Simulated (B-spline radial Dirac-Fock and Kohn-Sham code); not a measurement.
## No: input and output of one calculation

ΔSCF core binding energies without Breit or QED terms, calculated with a B-spline atomic structure program. Keys: rel is the Hamiltonian (dirac, or spin-free x2c and nr, where L3 and M5 stand for the whole 2p and 3d shells), method is hf or an exchange,correlation pair (spin-unpolarised, also for the hole states), nuc the nuclear model, radius_factor scales its radius, rmax is the box in bohr, h the logarithmic mesh step, order the B-spline order, points the quadrature points per cell, c_factor scales the speed of light, and damp, ndamp, maxit and tol steer the iteration. The run stops when the commutator error falls below 10·tol·max(1, Z/10), or the numerical noise floor, and the energy has settled to about 1e-8 Ha; the virial ratio is −V/T.

Input (task.json):

```json
{"items": [{"Z": 102, "q": 0, "cfg": [[1, 0, 2], [2, 0, 2], [2, 1, 6], [3, 0, 2], [3, 1, 6], [3, 2, 10], [4, 0, 2], [4, 1, 6], [4, 2, 10], [4, 3, 14], [5, 0, 2], [5, 1, 6], [5, 2, 10], [5, 3, 14], [6, 0, 2], [6, 1, 6], [7, 0, 2]], "A": 259, "rrms": 5.8989, "do": "settings", "holes": ["K", "L3", "M5"],
  "settings": [{"rel": "dirac", "method": "pbe,pbe", "nuc": "fermi", "radius_factor": 1.0, "rmax": 45.0, "h": 0.3, "order": 8, "points": 10, "c_factor": 1.0, "maxit": 60, "damp": 0.5, "ndamp": 3, "tol": 1e-08}]}]}
```

Command: `python xray2_run.py task.json out`

Ground-state iterations:

```
iter   energy (Ha)        error
   1   -36755.44565483  5.06e+00
   2   -36666.68800517  1.24e+00
   3   -36741.11511996  9.45e-01
   4   -36758.76983465  2.34e-01
   5   -36758.92947362  2.33e-01
   6   -36730.26999507  6.75e-01
   7   -36759.67093457  3.56e-02
   8   -36759.70187371  1.89e-02
   9   -36759.71552253  2.68e-03
  10   -36759.71562951  4.50e-04
  11   -36759.71563445  4.91e-05
  12   -36759.71563451  3.79e-06
  13   -36759.71563451  2.05e-07
```

The ground state converged in 13 iterations, with total energy -36759.71563 Ha, virial ratio 1.76566 and highest orbital energy -4.14 eV. ΔSCF binding energies: K (1s) 150391.5 eV, L3 (2p3/2) 21872.2 eV, M5 (3d5/2) 4722.7 eV.
